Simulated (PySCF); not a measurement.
Br₂Zn, charge -1, doublet, at a GFN2-xTB geometry (such geometries of metal compounds can be far from the true shape) (a state made from the parent by changing its charge; the spin is typed, not shown lowest).

Input for PySCF:
```python
from pyscf import gto, scf, dft

mol = gto.M(
    atom='''
Zn   -0.447269   -0.631340   -0.743424
Br   -0.031454    2.052566   -1.060465
Br    0.414828   -1.511417    1.697686
''',
    basis='cc-pvdz',
    charge=-1,
    spin=1,
    verbose=4,
)

mf = dft.UKS(mol)
mf.xc = 'm06'
mf = mf.density_fit(auxbasis='def2-universal-jkfit')
mf.kernel()
```

Question: What is the computed nuclear repulsion energy (DF-M06/cc-pVDZ in PySCF)?

Answer: 549.5521 Eh

Question: Give the number of basis functions at the level DF-M06/cc-pVDZ.

Answer: 97

Question: Estimate the total energy that DF-M06/cc-pVDZ returns for this input.

Answer: -6927.5937 Eh

Question: Give the HOMO energy at the level DF-M06/cc-pVDZ.

Answer: -1.12 eV

Question: What Mulliken (on the basis functions themselves) charges in atom order does DF-M06/cc-pVDZ give?

Answer: Zn1 0.08, Br2 -0.54, Br3 -0.54

These values belong to the state on which the SCF converged, which isn't shown to be the lowest.
